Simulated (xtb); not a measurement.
C2H3 (SMILES [CH-]=C), charge -1, singlet, from a rough starting geometry.

xtb was given this input:
```
$ xtb mol.xyz --gfn 2 --chrg -1 --opt vtight --json

# file mol.xyz
5

C     -0.01779226     0.20054850     0.89435147
C      0.00121732     0.14935256    -0.41650254
H      0.03053981    -0.72017685     1.43593632
H     -0.01711588     1.13853954    -1.02696825
H     -0.02380225    -0.73719414    -0.95053954
```

Task: What does this run give for the total energy at the end of the optimisation, HOMO-LUMO gap?

Result: 
```
Item                                             Result
-------------------------------------------  ----------
total energy at the end of the optimisation  -5.8379 Eh
HOMO-LUMO gap                                   3.99 eV
```
